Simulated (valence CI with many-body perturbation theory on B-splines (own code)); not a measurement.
Lr⁵⁴⁺: key properties

Computed by valence CI with perturbative core correlation (CI+MBPT): three valence electrons over a frozen Dirac-Fock core [Kr] 4d10, a basis of 7 s, 7 p, 7 d, 7 f, 4 g, 2 h functions for each j, with the one-electron correlation potential Σ1 (screened to all orders), the two-electron term Σ2, the three-electron term Σ3, Breit, model QED; selected single and double excitations, second order for the rest, scaled by the run's own slope (own B-spline code, finite nucleus).

The last digits are not significant, and no measured levels were compared; by estimate large intervals hold to a few tenths of a per cent, small ones and those within an open d or f shell to about a per cent. The list stops below the first excitations out of the core.

Levels are named by their leading jj configuration (3d3/2^4 stands for four electrons in 3d with j = 3/2), which in mixed levels can hold well under half, so a name can repeat and another be missing.

Rates and lifetimes use the calculated energies. Strong lines usually hold to 10 to 20 %, long lifetimes can be off by a factor of two.

Question: What is the ground level?

Answer: (4f5/2^3) J=9/2, composition 57 % 4f³ ⁴I° + 34 % 4f³ ²H° + 6 % 4f³ ²G°, g = 0.815.

Question: How well does LS coupling describe the low levels?

Answer: Among the lowest 20 levels the leading LS term, summed over configurations, holds 50 % on average. For single configurations the figures are 50 % in LS and 97 % in jj coupling. Terms mix most in the J = 9/2 level at 245640 cm⁻¹, where the leading one holds 35 %.

Question: What is the ionisation energy?

Answer: 3130.5 eV; NIST lists 3060 ± 150 eV (theoretical).

Question: Name the longest-lived excited levels whose lifetime is computed, and their main decay.

Answer: (4f5/2^3) J=5/2 at 117170 cm⁻¹ lives 20.6 ms, mostly by M1 to (4f5/2^3) J=3/2. The lifetime of (4f5/2^3) J=3/2 is too uncertain to give, and may be longer.

Timing: the run behind this needed 44 s on one thread of Intel Xeon at 2.3 GHz. The host was shared with other jobs, which can slow a run.
